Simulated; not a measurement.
Species: Es. Configuration: [Rn] 5f11 7s2.

Calculated with a radial shooting solver on a logarithmic mesh with Libxc functionals: Dirac Kohn-Sham, PBE, spin-unpolarised, spherical densities, finite nucleus; open shells fill j = l - 1/2 first; Fermi nuclear charge, rms radius 5.85 fm (estimated from 0.836 A^(1/3) + 0.57 fm).

Energy parts (hartree):
total: -33969.6740
kinetic: 43412.8246
electron-nucleus: -89375.6342
Hartree: 12543.1517
exchange-correlation: -550.0162

Orbitals (lengths in bohr, moments of r in powers of bohr; r(90%) holds 90 % of the orbital's charge):
| orbital | occ. | eigenvalue (hartree) | r(90%) | <1/r> | <r^4> | <r> |
|---|---|---|---|---|---|---|
| 1s1/2 | 2 | -5092.961 | 0.0228 | 140.5 | 1.315e-07 | 0.01220 |
| 2s1/2 | 2 | -978.7055 | 0.0801 | 36.18 | 0.00001713 | 0.05032 |
| 2p1/2 | 2 | -947.5833 | 0.0689 | 36.24 | 9.523e-06 | 0.04025 |
| 2p3/2 | 4 | -743.6626 | 0.0838 | 24.82 | 0.00002060 | 0.05148 |
| 3s1/2 | 2 | -252.6699 | 0.195 | 13.04 | 0.0006080 | 0.1315 |
| 3p1/2 | 2 | -238.1222 | 0.187 | 12.97 | 0.0005068 | 0.1229 |
| 3p3/2 | 4 | -190.2402 | 0.214 | 9.941 | 0.0008867 | 0.1430 |
| 3d3/2 | 4 | -167.2607 | 0.191 | 9.845 | 0.0005502 | 0.1227 |
| 3d5/2 | 6 | -157.9882 | 0.198 | 9.284 | 0.0006422 | 0.1285 |
| 4s1/2 | 2 | -66.98538 | 0.407 | 5.598 | 0.01189 | 0.2839 |
| 4p1/2 | 2 | -60.21250 | 0.407 | 5.493 | 0.01185 | 0.2809 |
| 4p3/2 | 4 | -47.27476 | 0.461 | 4.456 | 0.01947 | 0.3193 |
| 4d3/2 | 4 | -36.54907 | 0.463 | 4.282 | 0.01956 | 0.3132 |
| 4d5/2 | 6 | -34.23890 | 0.478 | 4.084 | 0.02231 | 0.3243 |
| 4f5/2 | 6 | -20.10672 | 0.473 | 3.843 | 0.02106 | 0.3076 |
| 4f7/2 | 8 | -19.46927 | 0.480 | 3.769 | 0.02241 | 0.3129 |
| 5s1/2 | 2 | -15.28068 | 0.816 | 2.535 | 0.1962 | 0.5788 |
| 5p1/2 | 2 | -12.49601 | 0.848 | 2.425 | 0.2272 | 0.5965 |
| 5p3/2 | 4 | -9.17917 | 0.963 | 2.028 | 0.3786 | 0.6776 |
| 5d3/2 | 4 | -5.09556 | 1.08 | 1.808 | 0.5911 | 0.7429 |
| 5d5/2 | 6 | -4.60384 | 1.12 | 1.729 | 0.6876 | 0.7708 |
| 6s1/2 | 2 | -2.11256 | 1.83 | 1.051 | 4.904 | 1.282 |
| 6p1/2 | 2 | -1.29140 | 2.07 | 0.9290 | 8.132 | 1.432 |
| 6p3/2 | 4 | -0.78824 | 2.52 | 0.7505 | 17.65 | 1.721 |
| 5f5/2 | 6 | -0.19408 | 1.85 | 1.188 | 6.926 | 1.143 |
| 7s1/2 | 2 | -0.14746 | 5.81 | 0.3208 | 489.0 | 3.902 |
| 5f7/2 | 5 | -0.12892 | 1.96 | 1.145 | 9.589 | 1.196 |

The highest occupied level is 5f7/2 at -3.508 eV. The density falls to 0.001 e/bohr^3 at r = 5.05 bohr. Summed over all electrons, <r^2> = 89.64 bohr^2, which gives a Langevin (diamagnetic) susceptibility term of -71 x 10^-6 cm^3/mol. The electron density at the nucleus is 1.12e+07 e/bohr^3.

Cost: the run behind this took 0.16 s on one thread (processor not recorded).
